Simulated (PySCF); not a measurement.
**[Ac(H2O)]3+: one run**

[Ac(H2O)]3+ (singlet). PySCF 2.14.0, RKS CAM-B3LYP, Ac Stuttgart RSC 1997 with ECP60, O def2-SVP, H def2-SVP; non-relativistic Hamiltonian with scalar-relativistic core potentials where named; density fitting; no spin-orbit coupling. Purpose: singlet excitations, Tamm-Dancoff CAM-B3LYP.

```python
mol = gto.M(atom='''
Ac     0.00000     0.00000    -0.06676
O      0.00000     0.00000     2.34450
H      0.77373    -0.00000     2.97275
H     -0.77373     0.00000     2.97275''',
    basis={'Ac': 'Stuttgart RSC 1997', 'O': 'def2-SVP', 'H': 'def2-SVP'},
    ecp={'Ac': 'Stuttgart RSC 1997'},
    charge=3, spin=0)
mf = dft.RKS(mol, xc='CAMB3LYP')
mf.grids.atom_grid = (50, 194)  # f atoms: unpruned, at least (60, 302)
mf = mf.density_fit()  # fitting sets: Ac AutoAux, O def2-universal-JKFIT, H def2-universal-JKFIT
mf.conv_tol = 1e-08; mf.max_cycle = 55
mf.kernel(dm0)  # dm0: converged density of the relaxed state
td = mf.TDA(); td.nstates = 8; td.kernel()
```

Run from Python with OMP_NUM_THREADS=2; the lines above give its settings. Where DIIS fails, smearing, a level shift and second-order steps follow.
It took 33 s on 2 threads of AMD EPYC 9R45 96-Core Processor (Zen 5), with other jobs on the host, from an already converged density.

(1) Where do the frontier levels lie, over both spins?

(2) What does the SCF print?

(3) What are the Mulliken charges and spins?

(4) Which singlet excitations follow (Tamm-Dancoff, 8 states)?

The geometry was relaxed with r2SCAN (Ac Stuttgart RSC 1997 with ECP60, O def2-SVP, H def2-SVP).

Results:

(1) HOMO -28.02 eV, LUMO -17.38 eV. 

(2) 
```
init E= -450.71502978153
cycle= 1 E= -450.716291443786  delta_E= -0.00126  |g|= 0.017  |ddm|= 1.59
cycle= 2 E= -450.716289070485  delta_E= 2.37e-06  |g|= 0.0191  |ddm|= 0.0781
cycle= 3 E= -450.716353879711  delta_E= -6.48e-05  |g|= 0.00178  |ddm|= 0.015
cycle= 4 E= -450.716354642141  delta_E= -7.62e-07  |g|= 0.000474  |ddm|= 0.00863
cycle= 5 E= -450.716354678081  delta_E= -3.59e-08  |g|= 5.19e-05  |ddm|= 0.00424
cycle= 6 E= -450.716354679883  delta_E= -1.8e-09  |g|= 1.65e-05  |ddm|= 0.000267
Extra cycle  E= -450.716354679925  delta_E= -4.21e-11  |g|= 1.08e-05  |ddm|= 0.000112
converged SCF energy = -450.716354679925
```

(3) 
| atom | charge (e) | spin (e) |
| --- | --- | --- |
| Ac1 | 2.609 | 0.000 |
| O2 | -0.324 | 0.000 |
| H3 | 0.358 | 0.000 |
| H4 | 0.358 | 0.000 |

(4) 
```csv
state,eV,oscillator strength
1,7.36,0.0038
2,7.38,0.0000
3,7.57,0.0008
4,7.58,0.0024
5,8.37,0.0801
6,9.29,0.0082
7,10.17,0.0001
8,10.26,0.0008
```
